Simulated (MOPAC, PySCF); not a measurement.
[Hf(CH3)3(Br)], neutral singlet in the gas phase. 

Z-matrix (Å, degrees):
```
Hf
C 1 2.2009
H 2 1.1062 1 112.58
H 2 1.1066 3 107.24 1 -123.60
H 2 1.1074 3 107.26 4 -114.89
C 1 2.2009 2 105.47 3 -176.83
H 6 1.1062 1 112.58 2 71.27
H 6 1.1067 7 107.22 1 -123.69
H 6 1.1076 7 107.24 8 -114.84
C 1 2.2010 2 105.49 3 71.85
H 10 1.1062 1 112.60 2 -177.47
H 10 1.1067 11 107.21 1 -123.62
H 10 1.1074 11 107.25 12 -114.85
Br 1 2.5334 2 113.23 3 -52.50
```
Charge 0, spin multiplicity 1.

All levels are single points at this geometry (r2SCAN-D4/def2-SVP); Pople sets use spherical d functions. Orbital energies aren't observables, and empty levels follow the basis.

```csv
level,HOMO (eV),LUMO (eV),gap (eV),dipole (D),"vertical IE, Delta-SCF (eV)"
B3LYP-D3(BJ)/def2-TZVP in PySCF,-7.56,-1.38,6.18,1.70,–
PBE-D3(BJ)/def2-TZVP in PySCF,-6.47,-2.06,4.40,1.70,–
TPSSh-D3(BJ)/def2-TZVP in PySCF,-7.09,-1.59,5.50,1.67,–
"B3LYP/6-311+G** (LANL2DZ on Br, Hf) in PySCF",-7.77,-1.70,6.08,2.21,–
B3LYP/6-31G* (LANL2DZ on Hf) in PySCF,-7.52,-1.45,6.08,2.16,9.50
B3LYP/LANL2DZ in PySCF,-7.63,-1.45,6.18,2.38,–
BP86/6-31G* (LANL2DZ on Hf) in PySCF,-6.50,-2.21,4.29,2.20,–
M06-2X/6-31G* (LANL2DZ on Hf) in PySCF,-9.07,-0.43,8.64,2.27,–
PBE/6-31G* (LANL2DZ on Hf) in PySCF,-6.40,-2.08,4.32,2.20,–
SVWN5/6-31G* (LANL2DZ on Hf) in PySCF,-6.45,-2.25,4.20,2.29,–
HF/6-31G* (LANL2DZ on Hf) in PySCF,-11.07,2.19,13.25,2.11,9.27
PM6 in MOPAC,-9.76,-1.29,8.48,3.38,–
PM7 in MOPAC,-10.32,0.91,11.24,3.08,–
```
